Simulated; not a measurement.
Ds, 110 electrons, occupied as [Rn] 5f14 6d8 7s2 (a chosen configuration; the ground configuration is not known). All-electron calculation, non-relativistic Kohn-Sham, r2SCAN, spin-polarised, spherical densities, point nucleus; open shells are filled with parallel spins first (spin-orbit coupling, left out, can overturn this in heavy ions); meta-GGA in the generalised Kohn-Sham scheme; relativity is left out, which matters for an element this heavy. Program: a radial shooting solver on a logarithmic mesh with Libxc functionals.

Radial electron density D(r) = 4 pi r^2 rho(r):

r (bohr),D(r) (e/bohr),spin D(r)
0.001028,10.23,0.00000838
0.001206,13.55,0.0000110
0.001416,17.82,0.0000144
0.001661,23.26,0.0000186
0.001949,30.06,0.0000237
0.002288,38.44,0.0000296
0.002706,49.08,0.0000364
0.003176,60.98,0.0000430
0.003727,74.46,0.0000485
0.004373,89.08,0.0000509
0.005132,104.1,0.0000475
0.006023,118.4,0.0000340
0.007068,130.6,0.00000578
0.008361,139.7,-0.0000440
0.009811,143.8,-0.000109
0.01151,143.2,-0.000173
0.01351,139.5,-0.000182
0.01586,135.7,-0.00000923
0.01861,135.9,0.000608
0.02184,143.7,0.00215
0.02583,161.3,0.00565
0.03031,183.4,0.0120
0.03557,202.9,0.0225
0.04174,211.6,0.0380
0.04899,206.5,0.0577
0.05749,193.8,0.0771
0.06746,186.7,0.0881
0.0798,194.7,0.0794
0.09365,210.2,0.0484
0.1099,213.8,0.00893
0.129,194.9,-0.00697
0.1513,167.2,0.0294
0.1776,156.4,0.106
0.2084,166.1,0.155
0.2465,167.7,0.112
0.2893,137.4,0.0193
0.3395,92.55,0.0121
0.3984,67.42,0.155
0.4676,69.41,0.320
0.5487,74.71,0.291
0.6439,64.87,0.0811
0.7617,44.62,-0.0276
0.8939,29.56,0.231
1.049,22.16,0.777
1.231,18.16,1.30
1.445,14.03,1.53
1.695,9.605,1.39
1.989,5.946,1.03
2.353,3.439,0.618
2.762,2.072,0.315
3.241,1.279,0.127
3.803,0.7753,0.0309
4.463,0.4332,-0.00633
5.237,0.2104,-0.0132
6.146,0.08459,-0.00914
7.27,0.02539,-0.00402
8.532,0.006157,-0.00132
10.01,0.001111,-0.000307
11.75,0.0001442,-0.0000483

D(r) has 5 maxima, at r = 0.0104, 0.0424, 0.105, 0.231, 0.540 bohr, and minima at 0.0172, 0.0675, 0.175, 0.421 bohr, inside which lie 1.88, 11.32, 31.65, 61.89 electrons.

Run time: the calculation behind this took 0.32 s of wall time on one thread (processor not recorded).
